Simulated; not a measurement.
All numbers were calculated with an electronic-structure code.

A structure relaxed at PBE0-D4/def2-TZVP, charge 0, multiplicity 1:

| atom | x (Å) | y (Å) | z (Å) |
| --- | --- | --- | --- |
| O1 | 0.289 | -2.112 | -1.100 |
| C2 | -0.388 | -1.146 | -0.822 |
| Al3 | 0.443 | 0.275 | 0.338 |
| O4 | -0.548 | 1.598 | 0.704 |
| H5 | -1.432 | -1.100 | -1.222 |
| H6 | 1.928 | 0.138 | 0.860 |
| H7 | -0.292 | 2.346 | 1.241 |

Give its formula and SMILES.

CH3AlO2, `O=[CH][AlH][OH]`.

Point group (tolerance 0.08 Å, 0.16 Å for H)?

Cs.

Summarise the bond lengths by kind.

1 × C–O 1.212 Å; 1 × Al–C 2.015 Å; 1 × C–H 1.119 Å; 1 × Al–O 1.693 Å; 1 × Al–H 1.579 Å; 1 × H–O 0.956 Å.

Wall-clock times of runs on this molecule (7 atoms): PBE0-D4/def2-TZVP relaxation, 21 s; PBE0-D4/def2-TZVP vibrational analysis, 73 s. They ran on 2 threads of Arm Neoverse V1. The hosts were shared, and the program was a development build.
